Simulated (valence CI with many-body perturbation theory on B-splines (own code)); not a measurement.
E1 transitions of Rn²⁺

Computed by valence CI with perturbative core correlation (CI+MBPT): six valence electrons over a frozen Dirac-Fock core [Xe] 4f14 5d10, a basis of 9 s, 9 p, 8 d, 6 f, 3 g, 1 h functions for each j, with the one-electron correlation potential Σ1 (screened to all orders), the two-electron term Σ2, the three-electron term Σ3, Breit, model QED; selected single and double excitations, second order for the rest, scaled by the run's own slope (own B-spline code, finite nucleus).

No measured spectrum was set against this ion. As an estimate, levels hold to about 250 cm⁻¹ or 0.2 % of their energy and the worst to 1 %, as in measured heavy ions of charge 2 to 7. Among the levels kept, up to 1000 cm⁻¹ of a level comes from second order outside the variational space, and about a tenth of that is noise between levels of different J, which matters for small intervals.

Lines 1 to 50 of 135 in falling wavelength, among levels below 17.743 eV, chosen from the strongest by gf and those to the six lowest levels. Wavelengths and rates use the calculated energies, so an error of 200 cm⁻¹ moves a line at 47880 Å by 9.6 % and its rate by three times that or more. Electric multipoles are in the length gauge, E1 and E2 with the static RPA response of the core. Weak lines are less certain than strong ones. Lines between different terms over intervals too small for the method are left out, as are lines whose strength nearly cancels. The highest levels of a list are the least certain.

Levels are named by their leading jj configuration (3d3/2^4 stands for four electrons in 3d with j = 3/2), which in mixed levels can hold well under half, so a name can repeat and another be missing. Letters in brackets count levels of one name in rising energy.

```
λ vac (Å)                               Upper                               Lower   A (s⁻¹)  S (a.u.) with core polarisation  S without
    47880     (6s^2 6p1/2 6p3/2^2 7s) J=2 [b]      (6s^2 6p1/2^2 6p3/2 7p3/2) J=2  2.32e+02                         6.28e-02   6.36e-02
    42050      (6s^2 6p1/2 6p3/2^2 6d3/2) J=3      (6s^2 6p1/2^2 6p3/2 7p3/2) J=3  1.74e+02                         4.46e-02   4.65e-02
    39910      (6s^2 6p1/2^2 6p3/2 7p3/2) J=2      (6s^2 6p1/2 6p3/2^2 6d3/2) J=2  9.16e+02                         1.44e-01   1.44e-01
    37760  (6s^2 6p1/2 6p3/2^2 6d3/2) J=1 [b]      (6s^2 6p1/2^2 6p3/2 7p3/2) J=1  5.23e+02                         4.17e-02   4.22e-02
    36300      (6s^2 6p1/2^2 6p3/2 7p3/2) J=0  (6s^2 6p1/2 6p3/2^2 6d3/2) J=1 [b]  1.91e+04                         4.52e-01   4.53e-01
    34940  (6s^2 6p1/2 6p3/2^2 6d3/2) J=1 [a]      (6s^2 6p1/2^2 6p3/2 7p1/2) J=1  2.48e+03                         1.56e-01   1.58e-01
    32140      (6s^2 6p1/2^2 6p3/2 7p3/2) J=2         (6s^2 6p1/2 6p3/2^2 7s) J=1  1.59e+03                         1.30e-01   1.32e-01
    29920      (6s^2 6p1/2 6p3/2^2 6d5/2) J=1      (6s^2 6p1/2^2 6p3/2 7p3/2) J=2  1.08e+03                         4.27e-02   4.27e-02
    27150     (6s^2 6p1/2 6p3/2^2 7s) J=2 [a]      (6s^2 6p1/2^2 6p3/2 7p1/2) J=2  5.77e+02                         2.85e-02   2.81e-02
    24520         (6s^2 6p1/2 6p3/2^2 7s) J=3      (6s^2 6p1/2^2 6p3/2 7p3/2) J=3  5.80e+02                         2.95e-02   2.89e-02
    22550     (6s^2 6p1/2 6p3/2^2 7s) J=2 [b]      (6s^2 6p1/2^2 6p3/2 7p3/2) J=3  4.14e+02                         1.17e-02   1.18e-02
    21790      (6s^2 6p1/2^2 6p3/2 7p3/2) J=1  (6s^2 6p1/2 6p3/2^2 6d3/2) J=1 [a]  4.05e+03                         6.21e-02   6.23e-02
    18820      (6s^2 6p1/2 6p3/2^2 6d5/2) J=1      (6s^2 6p1/2^2 6p3/2 7p3/2) J=1  5.51e+03                         5.43e-02   5.52e-02
    18810      (6s^2 6p1/2^2 6p3/2 7p3/2) J=2     (6s^2 6p1/2 6p3/2^2 7s) J=2 [a]  1.17e+03                         1.92e-02   2.02e-02
    16100      (6s^2 6p1/2 6p3/2^2 6d5/2) J=0      (6s^2 6p1/2^2 6p3/2 7p3/2) J=1  1.71e+04                         3.51e-02   3.58e-02
    15840         (6s^2 6p1/2 6p3/2^2 7s) J=1      (6s^2 6p1/2^2 6p3/2 7p1/2) J=1  2.76e+03                         1.62e-02   1.52e-02
    15640      (6s^2 6p1/2 6p3/2^2 6d3/2) J=0      (6s^2 6p1/2^2 6p3/2 7p1/2) J=1  1.11e+04                         2.09e-02   2.19e-02
    15400      (6s^2 6p1/2 6p3/2^2 6d3/2) J=2      (6s^2 6p1/2^2 6p3/2 7p1/2) J=2  6.12e+03                         5.51e-02   5.52e-02
    15240      (6s^2 6p1/2^2 6p3/2 7p3/2) J=2  (6s^2 6p1/2 6p3/2^2 6d3/2) J=1 [a]  3.40e+03                         2.97e-02   3.05e-02
    15000  (6s^2 6p1/2 6p3/2^2 6d5/2) J=4 [b]      (6s^2 6p1/2^2 6p3/2 7p3/2) J=3  1.36e+04                         2.04e-01   2.08e-01
    14160      (6s^2 6p1/2 6p3/2^2 6d5/2) J=3      (6s^2 6p1/2^2 6p3/2 7p1/2) J=2  2.87e+03                         2.81e-02   2.91e-02
    12420      (6s^2 6p1/2^2 6p3/2 7p1/2) J=2      (6s^2 6p1/2^2 6p3/2 6d5/2) J=1  2.03e+05                         9.61e-01   9.82e-01
    11840      (6s^2 6p1/2^2 6p3/2 7p3/2) J=3            (6s 6p1/2^2 6p3/2^3) J=2  5.06e+03                         2.90e-02   3.00e-02
    11330      (6s^2 6p1/2^2 6p3/2 7p3/2) J=1            (6s 6p1/2^2 6p3/2^3) J=2  2.35e+05                         5.07e-01   5.05e-01
    11070      (6s^2 6p1/2 6p3/2^2 6d3/2) J=3      (6s^2 6p1/2^2 6p3/2 7p1/2) J=2  2.13e+03                         1.00e-02   1.01e-02
    10340  (6s^2 6p1/2 6p3/2^2 6d3/2) J=1 [b]      (6s^2 6p1/2^2 6p3/2 7p1/2) J=2  4.86e+04                         7.94e-02   8.15e-02
    10010      (6s^2 6p1/2^2 6p3/2 7p3/2) J=0  (6s^2 6p1/2 6p3/2^2 6d3/2) J=1 [a]  5.33e+05                         2.64e-01   2.63e-01
     9901  (6s^2 6p1/2 6p3/2^2 6d3/2) J=1 [b]      (6s^2 6p1/2^2 6p3/2 7p1/2) J=1  2.35e+05                         3.37e-01   3.45e-01
     9793      (6s^2 6p1/2^2 6p3/2 7p1/2) J=2      (6s^2 6p1/2^2 6p3/2 6d5/2) J=3  1.16e+06                         2.68e+00   2.70e+00
     9263      (6s^2 6p1/2^2 6p3/2 7p3/2) J=2            (6s 6p1/2^2 6p3/2^3) J=2  5.51e+05                         1.08e+00   1.09e+00
     9019     (6s^2 6p1/2 6p3/2^2 7s) J=2 [b]      (6s^2 6p1/2^2 6p3/2 7p1/2) J=2  1.96e+04                         3.55e-02   3.33e-02
     8686     (6s^2 6p1/2 6p3/2^2 7s) J=2 [b]      (6s^2 6p1/2^2 6p3/2 7p1/2) J=1  2.42e+04                         3.92e-02   3.67e-02
     7833      (6s^2 6p1/2 6p3/2^2 6d5/2) J=1      (6s^2 6p1/2^2 6p3/2 7p1/2) J=1  4.95e+04                         3.53e-02   3.52e-02
     7318      (6s^2 6p1/2 6p3/2^2 6d5/2) J=0      (6s^2 6p1/2^2 6p3/2 7p1/2) J=1  9.25e+04                         1.79e-02   1.76e-02
     6632      (6s^2 6p1/2^2 6p3/2 7p3/2) J=1      (6s^2 6p1/2^2 6p3/2 6d5/2) J=1  1.34e+06                         5.78e-01   5.64e-01
     5930      (6s^2 6p1/2^2 6p3/2 7p3/2) J=3      (6s^2 6p1/2^2 6p3/2 6d5/2) J=3  1.41e+06                         1.02e+00   1.01e+00
     5865      (6s^2 6p1/2^2 6p3/2 7p3/2) J=2      (6s^2 6p1/2^2 6p3/2 6d5/2) J=1  6.58e+06                         3.27e+00   3.33e+00
     5205      (6s^2 6p1/2^2 6p3/2 7p3/2) J=2      (6s^2 6p1/2^2 6p3/2 6d5/2) J=3  5.21e+07                         1.81e+01   1.81e+01
     5143      (6s^2 6p1/2^2 6p3/2 7p1/2) J=1      (6s^2 6p1/2^2 6p3/2 6d5/2) J=2  1.23e+05                         2.48e-02   2.68e-02
     5032      (6s^2 6p1/2^2 6p3/2 7p1/2) J=2      (6s^2 6p1/2^2 6p3/2 6d5/2) J=2  1.54e+05                         4.84e-02   4.66e-02
     4883      (6s^2 6p1/2^2 6p3/2 7p3/2) J=0      (6s^2 6p1/2^2 6p3/2 6d5/2) J=1  1.33e+08                         7.65e+00   7.66e+00
     4736      (6s^2 6p1/2^2 6p3/2 7p1/2) J=1      (6s^2 6p1/2^2 6p3/2 6d3/2) J=0  1.18e+07                         1.85e+00   1.86e+00
     4684      (6s^2 6p1/2^2 6p3/2 7p1/2) J=1      (6s^2 6p1/2^2 6p3/2 6d3/2) J=1  6.98e+06                         1.06e+00   1.05e+00
     4592      (6s^2 6p1/2^2 6p3/2 7p1/2) J=2      (6s^2 6p1/2^2 6p3/2 6d3/2) J=1  2.04e+07                         4.88e+00   4.98e+00
     4432      (6s^2 6p1/2^2 6p3/2 7p1/2) J=2      (6s^2 6p1/2^2 6p3/2 6d3/2) J=3  6.30e+07                         1.35e+01   1.36e+01
     4230      (6s^2 6p1/2^2 6p3/2 7p1/2) J=1         (6s^2 6p1/2^2 6p3/2 7s) J=1  7.94e+07                         8.90e+00   9.03e+00
     4215      (6s^2 6p1/2^2 6p3/2 7p1/2) J=1      (6s^2 6p1/2^2 6p3/2 6d3/2) J=2  7.84e+07                         8.69e+00   8.73e+00
     4156      (6s^2 6p1/2^2 6p3/2 7p1/2) J=2         (6s^2 6p1/2^2 6p3/2 7s) J=1  2.32e+07                         4.11e+00   4.26e+00
     4140      (6s^2 6p1/2^2 6p3/2 7p1/2) J=2      (6s^2 6p1/2^2 6p3/2 6d3/2) J=2  2.32e+07                         4.07e+00   4.04e+00
     3978      (6s^2 6p1/2^2 6p3/2 7p1/2) J=1         (6s^2 6p1/2^2 6p3/2 7s) J=2  8.59e+07                         8.01e+00   8.28e+00
```

Cost: the run behind this needed 29 min of wall time on one thread of Intel Xeon at 2.3 GHz. The host was shared, so the time is rough.
